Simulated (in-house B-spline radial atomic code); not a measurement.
## Ac57+: [Ar] 3d10 4s2 4p2

Level of theory: Dirac-Hartree-Fock, average of configuration, Fermi nucleus of rms radius 5.66974 fm; calculated with an all-electron radial atomic-structure program (B-spline basis).

Effective charges: Z_r = [3n² - l(l+1)]/(2<r>) from the radius, Z_e = n√(-2ε) from the energy, and Slater's rules. Values are occupation-weighted means over j. An effective charge above Z reflects the relativistic contraction of the inner shells.

| shell | electrons | ε (eV) | <r> (bohr) | Z_r | Z_e | Slater |
| --- | --- | --- | --- | --- | --- | --- |
| 1s | 2 | -110850 | 0.01433 | 104.67 | 90.26 | 88.70 |
| 2s | 2 | -23290 | 0.05931 | 101.16 | 82.75 | 84.85 |
| 2p | 6 | -20359 | 0.05478 | 91.27 | 77.37 | 84.85 |
| 3s | 2 | -8182.3 | 0.1517 | 89.00 | 73.57 | 77.75 |
| 3p | 6 | -7325 | 0.1536 | 81.38 | 69.61 | 77.75 |
| 3d | 10 | -6455.5 | 0.1401 | 74.94 | 65.35 | 67.85 |
| 4s | 2 | -3960.9 | 0.3022 | 79.41 | 68.25 | 62.65 |
| 4p | 2 | -3646.7 | 0.3122 | 73.66 | 65.49 | 62.65 |

The least bound orbital is 4p3/2 at -3558 eV, and it is also the most diffuse (<r> = 0.3199 bohr).

Spin-orbit splittings of the orbital energies (j = l + 1/2 above j = l - 1/2 when positive): 2p 3267 eV, 3p 785.7 eV, 3d 162.8 eV, 4p 265.1 eV.

For the 1s electron the small component carries 11.8 % of the norm, the zero-frequency Breit interaction raises the level by 452.5 eV, self-energy by 306.4 eV, and vacuum polarisation lowers it by 72.87 eV.

The density falls to 0.001 bohr⁻³ at 0.783 bohr; Σ<r²> = 0.90452 bohr² gives, by the non-relativistic formula and without the paramagnetism of open shells, a Langevin diamagnetic susceptibility of -0.7164×10⁻⁶ cm³/mol.

Run time: a run of the calculation behind this took 0.58 s of wall time on one thread (processor not recorded).
